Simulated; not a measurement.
Reactions of C₂H₇FO₂Si (`CO[Si](C)(O)F`).

Isolated molecules relaxed with PBE0-D4/def2-TZVP; ΔE leaves out vibrations. CCSD(T)/CBS adds triple-zeta CCSD(T) − MP2 to the extrapolated MP2 energy (def2 sets, frozen cores). This one scheme is used for every species. DFT in def2-TZVPP. B3LYP here is the variant with VWN-RPA as its local correlation; programs differ in this. Elements past krypton have def2 core potentials. For Br, Ge, Se, Sn, Te outer-core shells are correlated without core-valence functions, which leaves a few kJ/mol of doubt a bond. Scalar relativity is left out up to krypton. One conformer a species, not always the lowest.

| reaction | CCSD(T)/CBS(def2) (eV) |
| --- | --- |
| `CO[Si](C)(O)F` + HCl → `C[Si](O)(F)Cl` + CH₃OH | ? |
| `CO[Si](C)(O)F` → `CF` + `CO[Si]O` | ? |
| `CO[Si](C)(O)F` + `[OH][GeH2][SeH]` → `C[Se][GeH2][OH]` + `C[Si](O)(O)F` | ? |
| `CO[Si](C)(O)F` + H₂ → `CO[SiH](O)F` + CH₄ | -0.15 |
| `CO[Si](C)(O)F` + H₂O → `C[Si](O)(O)F` + CH₃OH | 0.03 |
| `CO[Si](C)(O)F` + H–F → `CO[Si](O)(F)F` + CH₄ | -1.53 |
| `CO[Si](C)(O)F` → `COC` + `O[Si]F` | 3.66 |
| `CO[Si](C)(O)F` + `C[O][SnH2][SH]` → `C[O][SnH2][S]C` + `CO[SiH](O)F` | 0.70 |
| `CO[Si](C)(O)F` + H₂Te → `C[Si](O)(F)[TeH]` + CH₃OH | 0.61 |
| `CO[Si](C)(O)F` + HBr → `CO[Si](C)(O)Br` + H–F | 0.50 |

Question: Fill in the missing values. (Estimate.)

Answer: The calculation gave: `CO[Si](C)(O)F` + HCl → `C[Si](O)(F)Cl` + CH₃OH: +0.09 eV; `CO[Si](C)(O)F` → `CF` + `CO[Si]O`: +4.19 eV; `CO[Si](C)(O)F` + `[OH][GeH2][SeH]` → `C[Se][GeH2][OH]` + `C[Si](O)(O)F`: -0.56 eV.

Largest T1 diagnostic: 0.015, for `O[Si]F`.

Wall-clock times of runs on species here (2 to 13 atoms): PBE0-D4/def2-TZVPP single point (23 runs), 0.05 to 6.5 s each on 2 to 4 threads, plus one NVIDIA H100 GPU for 3 of the runs; PBE0-D4/def2-TZVP vibrational analysis (17 runs), 0.15 s to 2.4 min each on 2 to 4 threads, plus one NVIDIA H100 GPU for one of the runs. They ran on various AMD EPYC and Arm Neoverse processors (where recorded). Some hosts and some GPUs were shared with other jobs. The program was a development build.
